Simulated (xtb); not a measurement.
C₃H₉NSi, SMILES N1CC[C@@H]1[SiH3]. All values are semi-empirical tight-binding results from xtb (GFN2-xTB unless named), good for trends rather than for accurate numbers. Geometry optimised at GFN2-xTB. The structure was generated by enumeration; whether it is a known compound was not checked.

Optimised geometry:

```xyz
14

Si     1.7112     0.3435     0.2906
C      0.1032    -0.3987    -0.4038
C     -0.9292    -0.9605     0.5903
C     -1.9408    -0.0093    -0.0563
N     -0.8520     0.6727    -0.7571
H      2.3834     1.0822    -0.7782
H      1.3696     1.2314     1.3981
H      2.5707    -0.7487     0.7602
H      0.2832    -1.1038    -1.2261
H     -1.1489    -2.0225     0.5034
H     -0.7137    -0.7219     1.6288
H     -2.4851     0.6567     0.6184
H     -2.6612    -0.5193    -0.7071
H     -0.9902     0.8391    -1.7470
```

The orbital gap comes out as 4.57 eV, the dipole moment is 1.24 D and the zero-point energy comes out as 69.8 kcal/mol. The G − E(el) at 298.15 K (modified RRHO) comes out as 50.7 kcal/mol and the static polarisability (D4 model) is 72.2 bohr³. The solvation energy, GFN2-xTB/ALPB(water) is -0.7 kcal/mol and the solvation energy, GFN2-xTB/ALPB(thf) comes out as -4.3 kcal/mol.

Question: Give the atomic charges and the Wiberg bond orders between heavy atoms. (An estimate is asked for; the answer gives what the named calculation found.)

Answer: charges (e) Si1 0.44, C2 -0.05, C3 -0.06, C4 0.03, N5 -0.28, H6 -0.09, H7 -0.08, H8 -0.10, H9 -0.01, H10 0.02, H11 0.03, H12 0.02, H13 0.01, H14 0.12. Bond orders Si1–C2 0.86, C2–C3 1.00, C3–C4 1.00, C2–N5 1.01, C4–N5 1.01.
